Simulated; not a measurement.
Computed order of ionisation of plutonium. At each step one electron was removed from each of the four highest sub-shells of the ion before, moves of one valence electron (up to charge 6) and mostly the configuration listed by NIST too were tried, and the lowest configuration was kept. Calculated with a radial shooting solver on a logarithmic mesh with Libxc functionals: scalar-relativistic Kohn-Sham, PBE, spin-polarised, spherical densities, finite nucleus; Fermi nuclear charge, rms radius of each element as measured or else 0.836 A^(1/3) + 0.57 fm. Open shells are filled with parallel spins first.

species  lowest configuration found                  NIST configuration  margin to the next tried (eV)  IE (eV)  NIST IE (eV)       kind
Pu                     [Rn] 5f6 7s2                                same                          1.542    5.777         6.026       exp.
Pu+                    [Rn] 5f6 7s1                                same                          2.467   12.068          11.5  semi-emp.
Pu2+                       [Rn] 5f6                                same                          3.060   22.814          21.1  semi-emp.
Pu3+                       [Rn] 5f5                                same                          7.390   36.783          35.0  semi-emp.
Pu4+                       [Rn] 5f4                                same                         11.371   52.097            49     theory
Pu5+                       [Rn] 5f3                                same                         13.785   68.540            80     theory
Pu6+                       [Rn] 5f2  [Hg] 5f3 6p5 lies 11.914 eV higher                         11.914   85.970            95     theory
Pu7+                       [Rn] 5f1              differs (not computed)                          9.791   104.28           109     theory
Pu8+                           [Rn]              differs (not computed)                          7.450   128.33           124     theory
Pu9+                       [Hg] 6p5              differs (not computed)                         34.962   142.72           139     theory
Pu10+                      [Hg] 6p4              differs (not computed)                         35.952   157.23           159     theory
Pu11+                      [Hg] 6p3              differs (not computed)                         36.958   176.04           179     theory
Pu12+                      [Hg] 6p2                                same                         33.868   191.40           200     theory
Pu13+                      [Hg] 6p1                                same                         35.909   206.81           219     theory

Reference values: NIST Atomic Spectra Database (exp. = measured, semi-emp. = semi-empirical, theory = theoretical value adopted there). Open shells are spherical and high-spin; term and fine-structure splittings are not resolved. Spin-orbit splitting is averaged out at the scalar-relativistic level.

Beside tabulated values, note that scalar-relativistic runs lack spin-orbit coupling.

Timing: 15 timed runs behind this took 0.22 to 3.1 s of wall time each (median 0.25 s), on one thread (processor not recorded).
